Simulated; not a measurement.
Values are calculated unless marked as measured or tabulated.
Q: The mean radii <r> (bohr) of the occupied orbitals of an atom or ion are listed with their occupations. Code: a radial shooting solver on a logarithmic mesh with Libxc functionals. Model: Dirac Kohn-Sham, PBE, spin-unpolarised, spherical densities, finite nucleus; Fermi nuclear charge, rms radius of each element as measured or else 0.836 A^(1/3) + 0.57 fm.

orbital  occ.      <r>
1s1/2       2  0.01070
2s1/2       2  0.04393
2p1/2       2  0.03454
2p3/2       4  0.04704
3s1/2       2   0.1155
3p1/2       2   0.1072
3p3/2       4   0.1294
3d3/2       4   0.1105
3d5/2       6   0.1167
4s1/2       2   0.2466
4p1/2       2   0.2422
4p3/2       4   0.2818
4d3/2       4   0.2728
4d5/2       6   0.2834
4f5/2       6   0.2612
4f7/2       8   0.2661
5s1/2       2   0.4662
5p1/2       1   0.4707
5p3/2       4   0.5287

Name the element and its charge.

A: Z = 107, bohrium, charge +40: Bh40+ in [Kr] 4d10 4f14 5s2 5p(1/2: 1, 3/2: 4). The 1s radius gives Z: for a bare nucleus <r> = (2 gamma + 1)/(2Z) with gamma = sqrt(1 - (Z/c)^2), 0.01051 bohr for Z = 107, and screening makes it slightly larger (0.01070 here). The occupations add up to 67, and the charge is Z minus that.

The run behind this took 0.11 s (wall time) on one thread (processor not recorded).
